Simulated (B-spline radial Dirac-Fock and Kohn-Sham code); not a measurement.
These are calculated numbers from a radial atomic solver; the model is the Dirac equation of a negative muon with reduced mass in the field of a spherical finite nucleus, with the Uehling potential to all orders; nuclear polarisation, deformation, hyperfine structure, self-energy, higher-order vacuum polarisation, relativistic recoil and electron screening are left out. The nuclear charge is a Gaussian distribution.

Q: A muonic atom of atomic mass 294.21 u emits these computed lines: 2p3/2 → 1s1/2 8381 keV, 3d5/2 → 2p3/2 4394 keV, 4f7/2 → 3d5/2 1909 keV, 5g9/2 → 4f7/2 887.8 keV. Which element is it, and what rms charge radius was used?

A: Tennessine (Z = 117, nuclide ²⁹⁴Ts); the high transitions hardly feel the nucleus and fix Z. The 2p → 1s line lies 32140 keV below the value for a point nucleus without QED, which for this nuclear model gives a radius near 6.13 fm (6.1289 fm was used).
